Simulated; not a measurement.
Results of a calculation; reference values are marked as such.
Zr1.5+, configuration [Kr] 4d(up 1.75, down 0.75) (fractional occupations, a model configuration).

Code: a radial shooting solver on a logarithmic mesh with Libxc functionals. Model: scalar-relativistic Kohn-Sham, PBE, spin-polarised, spherical densities, finite nucleus; Fermi nuclear charge, rms radius 4.2694 fm.

Energy parts (hartree):
| part | energy |
|---|---|
| total | -3598.03056 |
| kinetic | 3699.47565 |
| electron-nucleus | -8651.00333 |
| Hartree | 1467.23686 |
| exchange-correlation | -113.73973 |

Orbitals (lengths in bohr, moments of r in powers of bohr; <r^-3> diverges for s and p1/2):
orbital  occ.  eigenvalue (hartree)   <1/r>  <r^-3>      <r>     <r^2>
1s down     1             -655.3742   41.25       -  0.03707  0.001853
1s up       1             -655.3740   41.25       -  0.03707  0.001853
2s up       1             -91.08640   9.250       -   0.1626   0.03117
2s down     1             -91.08363   9.250       -   0.1626   0.03117
2p up       3             -81.26222   9.013    2154   0.1417   0.02455
2p down     3             -81.26022   9.013    2154   0.1417   0.02455
3s up       1             -15.19868   3.140       -   0.4584    0.2410
3s down     1             -15.19723   3.140       -   0.4585    0.2410
3p up       3             -11.99769   2.981   346.2   0.4621    0.2489
3p down     3             -11.99610   2.981   346.2   0.4621    0.2489
3d up       5              -6.74421   2.740   45.03   0.4525    0.2478
3d down     5              -6.74168   2.740   45.03   0.4525    0.2477
4s up       1              -2.33853   1.111       -    1.217     1.681
4s down     1              -2.32006   1.115       -    1.214     1.673
4p up       3              -1.53344  0.9710   44.39    1.375     2.169
4p down     3              -1.51152  0.9749   44.85    1.370     2.156
4d up    1.75              -0.46990  0.6277   2.601    2.118     5.406
4d down  0.75              -0.44443  0.6253   2.596    2.136     5.522

The highest occupied level is 4d down at -12.093 eV. The density falls to 0.001 e/bohr^3 at r = 3.88 bohr. Summed over all electrons, <r^2> = 34.60 bohr^2, which gives a Langevin (diamagnetic) susceptibility term of -27.4 x 10^-6 cm^3/mol. The spin density at the nucleus is -0.7915 e/bohr^3 (1s 0.0009, 2s -0.1334, 3s 0.0909, 4s -0.7498). The electron density at the nucleus is 7.609e+04 e/bohr^3 (large components only).

Run time: the calculation behind this needed 0.38 s of wall time on one thread (processor not recorded).
